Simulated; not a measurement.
Calculated with an electronic-structure code (gas phase, PBE0-D4/def2-TZVP geometries, no zero-point term in ΔE). CCSD(T)/CBS is the MP2 limit (def2-TZVPP, def2-QZVPP) plus CCSD(T) − MP2 in def2-TZVPP, frozen cores. This one scheme is used for every species. Functionals use def2-TZVPP. B3LYP here is the variant with VWN-RPA as its local correlation; programs differ in this. def2 core potentials past Kr. For Te outer-core shells are correlated without core-valence functions, which leaves a few kJ/mol of doubt a bond. One conformer a species, not always the lowest.

Consider the formal exchange of groups at a Te–B bond: `OB(O)[Te][SiH3]` + `C=N` → `N=C[Te][SiH3]` + `OBO`.

`OB(O)[Te][SiH3]`:

Z-matrix (Å, degrees):
```
Si
Te 1 2.486
H 1 1.483 2 109.8
H 1 1.495 2 109.1 3 118.4
H 1 1.484 2 112.7 3 -122.1
B 2 2.197 1 95.6 3 -140.2
O 6 1.353 2 114.2 1 -173.1
O 6 1.355 2 125.5 1 7.7
H 7 0.963 6 112.1 2 -178.2
H 8 0.962 6 114.5 2 2.1
```

`C=N`:

```xyz
5

C     0.215   -0.036   -0.324
N    -0.880   -0.045    0.301
H     1.193    0.162    0.129
H     0.211   -0.239   -1.396
H    -0.738    0.158    1.291
```

`N=C[Te][SiH3]`:

Z-matrix (Å, degrees):
```
Si
Te 1 2.490
H 1 1.482 2 106.3
H 1 1.485 2 111.7 3 120.4
H 1 1.487 2 109.5 3 -119.1
C 2 2.143 1 95.0 3 166.2
N 6 1.253 2 131.2 1 -4.1
H 6 1.092 2 109.9 1 176.1
H 7 1.019 6 114.7 2 -0.4
```

`OBO`:

Z-matrix (Å, degrees):
```
B
O 1 1.353
O 1 1.364 2 119.3
H 1 1.198 2 118.4 3 180.0
H 2 0.963 1 112.3 3 0.0
H 3 0.958 1 113.2 2 180.0
```

Problem. Is it downhill or uphill in electronic energy at CCSD(T)/CBS, and by how much? (Estimate.)

Solution. The program gave: Uphill: ΔE = +57.7 kJ/mol.

Problem. What do these levels give: r2SCAN-D4, B3LYP-D4, B2PLYP, PBE, PBE0, B3LYP, CCSD/def2-TZVPP, CCSD(T)/def2-TZVPP, HF/def2-QZVPP, HF/CBS(def2), MP2/CBS(def2), CCSD/CBS(def2)? (Estimate.)

Solution. The calculation gave: r2SCAN-D4 49.4, B3LYP-D4 49.3, B2PLYP 51.7, PBE 45.5, PBE0 56.4, B3LYP 48.2, CCSD/def2-TZVPP 61.6, CCSD(T)/def2-TZVPP 58.7, HF/def2-QZVPP 65.6, HF/CBS(def2) 65.4, MP2/CBS(def2) 58.2, CCSD/CBS(def2) 60.6 kJ/mol.

Largest T1 diagnostic among the species: 0.014.

From PBE to PBE0 (25 % exact exchange), in def2-TZVPP and without D4, ΔE moves by +10.9 kJ/mol. In def2-TZVPP, CCSD(T) changes the Hartree–Fock value by −7.9 kJ/mol (the triples alone add −2.9 kJ/mol) and MP2 changes it by −7.4 kJ/mol.

Wall times of runs on species here (5 to 10 atoms): PBE0-D4/def2-TZVPP single point (4 runs), 0.8 to 4.9 s each on 2 to 4 threads; B3LYP-D4/def2-TZVPP single point (4 runs), 0.95 to 4.2 s each on 2 to 4 threads; MP2/def2-QZVPP single point (2 runs), 12 to 20 s each on 4 threads; CCSD(T)/def2-QZVPP single point (2 runs), 21 to 23 s each on 2 threads, plus one NVIDIA H100 GPU for one of the runs; CCSD(T)/def2-TZVPP single point (4 runs), 2.5 s to 3.4 min each on 2 to 4 threads; PBE0-D4/def2-TZVP vibrational analysis (2 runs), 11 s to 2.5 min each on 2 to 4 threads. They ran on various AMD EPYC and Arm Neoverse processors (where recorded). Some hosts and some GPUs were shared with other jobs. The program was a development build.
